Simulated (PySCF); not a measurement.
CAuClO, singlet, geometry from GFN2-xTB (such geometries of metal compounds can be far from the true shape) (core potentials on Au).

PySCF was given this input:
```python
from pyscf import gto, scf, dft, solvent

mol = gto.Mole()
mol.atom = '''
    Au    0.00634769   -0.01773416    0.00892260
    Cl   -0.21206634    1.59205793   -1.43246823
    O     0.25702486   -2.18252606    2.02321220
    C     0.17457695   -1.36729628    1.24356278
'''
mol.basis = 'def2-svp'
mol.ecp = {'Au': 'def2-svp'}
mol.verbose = 3
mol.build()

mf = dft.RKS(mol)
mf.xc = 'pbe'
mf = mf.PCM()
mf.with_solvent.method = 'IEF-PCM'
mf.with_solvent.eps = 32.613
mf.kernel()
```

Q: What is the computed nuclear repulsion energy (PBE/def2-SVP, IEF-PCM(methanol) (PySCF))?

A: 188.5757 Eh

Q: What total energy does PBE/def2-SVP, IEF-PCM(methanol) give?

A: -708.8349 Eh

Q: Give the Mulliken (on the basis functions themselves) charges in atom order at the level PBE/def2-SVP, IEF-PCM(methanol).

A: Au1 0.15, Cl2 -0.26, O3 0.04, C4 0.07

Q: Predict the HOMO energy from PBE/def2-SVP, IEF-PCM(methanol).

A: -6.99 eV

Q: What is the computed HOMO-LUMO gap (PBE/def2-SVP, IEF-PCM(methanol))?

A: 4.46 eV

Q: Roughly what does it cost on one core?

A: roughly 14 core-seconds.
